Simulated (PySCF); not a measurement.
Species: C5H7BO2.
Bonds: O1–B2, B2–O3, B2–C4, C4–C5 (double), C5–C6, C6–C7 (double), C7–C8, C4–C8. Hydrogens: H9 on O1; H10 on O3; H11 on C5; H12 on C6; H13 on C7; H14, H15 on C8.

Computed with PySCF at B3LYP/def2-SVPD, non-relativistic, on one gas-phase PBE0-D3(BJ)/def2-SVP geometry that isn't relaxed in the solvent. The solvent is an IEF-PCM continuum (Bondi radii, 1.10 Å for H, scaled by 1.2), and excitations are vertical TDDFT with non-equilibrium linear response and a frozen core. Specific hydrogen bonds and non-electrostatic terms are outside this model.

Gas-phase singlets (H = HOMO, L = LUMO):

```json
{"state": "S1", "E (eV)": "4.708", "λ (nm)": "263", "f": "0.190", "leading configurations": "H→L 98%"}
{"state": "S2", "E (eV)": "5.399", "λ (nm)": "230", "f": "0.001", "leading configurations": "H→L+1 98%"}
{"state": "S3", "E (eV)": "6.160", "λ (nm)": "201", "f": "0.005", "leading configurations": "H-1→L 52%, H→L+4 27%, H→L+3 18%"}
{"state": "S4", "E (eV)": "6.291", "λ (nm)": "197", "f": "0.003", "leading configurations": "H→L+2 85%"}
{"state": "S5", "E (eV)": "6.388", "λ (nm)": "194", "f": "0.007", "leading configurations": "H→L+3 57%, H→L+4 28%, H→L+2 10%"}
```

**Question.** What are the lowest 5 singlets in benzene (ε = 2.271)?

**Answer.** 
```
state  E (eV)  λ (nm)      f  leading configurations  change by rank (eV)
   S1   4.618     268  0.244                 H→L 98%               -0.090
   S2   5.446     228  0.001               H→L+1 98%               +0.047
   S3   6.149     202  0.009    H-1→L 54%, H→L+3 40%               -0.011
   S4   6.394     194  0.008    H→L+4 49%, H→L+2 47%               +0.103
   S5   6.421     193  0.004    H→L+2 46%, H→L+4 37%               +0.033
```

**Question.** The ground-state energy changes by -0.137 eV from gas to benzene. By how much does the total energy of gas-phase S1 change?

**Answer.** E(S1) = E(S0) + excitation energy, so it changes by -0.137 − 0.090 = -0.227 eV: it is lowered more than the ground state, which is what a red shift means. This is the vertical state, with the slow part of the continuum still set for S0.

**Question.** How do the frontier levels move from gas to benzene?

**Answer.** 
| orbital | gas (eV) | solvent (eV) | change (eV) | Löwdin shares, gas | Löwdin shares, solvent |
| --- | --- | --- | --- | --- | --- |
| LUMO+2 | 0.66 | 0.83 | +0.17 | O1 25 %, O3 22 %, H10 13 %, H11 10 % | O1 26 %, O3 22 %, H10 12 %, H11 10 % |
| LUMO+1 | -0.18 | -0.09 | +0.09 | B2 39 %, O1 14 %, H9 10 %, O3 9 % | B2 43 %, O1 13 %, O3 10 %, H9 8 % |
| LUMO | -1.37 | -1.32 | +0.05 | C5 19 %, C4 18 %, C7 18 %, C6 11 % | C5 19 %, C4 18 %, C7 18 %, C6 11 % |
| HOMO | -6.35 | -6.31 | +0.04 | C4 25 %, C7 25 %, C6 16 %, C5 15 % | C4 26 %, C7 25 %, C6 16 %, C5 15 % |
| HOMO-1 | -8.46 | -8.40 | +0.06 | C6 25 %, C5 25 %, C8 12 %, C7 10 % | C6 25 %, C5 24 %, C8 13 %, C7 10 % |
| HOMO-2 | -9.00 | -9.01 | -0.01 | O3 46 %, O1 39 %, B2 8 % | O3 46 %, O1 40 %, B2 8 % |
| HOMO-3 | -9.08 | -9.04 | +0.04 | C4 26 %, O1 23 %, B2 16 %, C8 12 % | C4 26 %, O1 22 %, B2 16 %, C8 13 % |

The HOMO–LUMO gap goes from 4.99 to 4.99 eV.

The values belong to the conformer `[OH:1][B:2]([OH:3])[C:4]1=[CH:5][CH:6]=[CH:7][CH2:8]1`: O1–B2–C4–C5 -4°, H–O1–B2–O3 179°, H–O3–B2–O1 0°.

Of two timed runs behind this (TDDFT B3LYP/def2-SVPD; inputs of 15 atoms), the shorter took 62 s of wall time and the longer 4.3 min, on one thread of Arm Neoverse N1. The hosts were shared with other jobs.
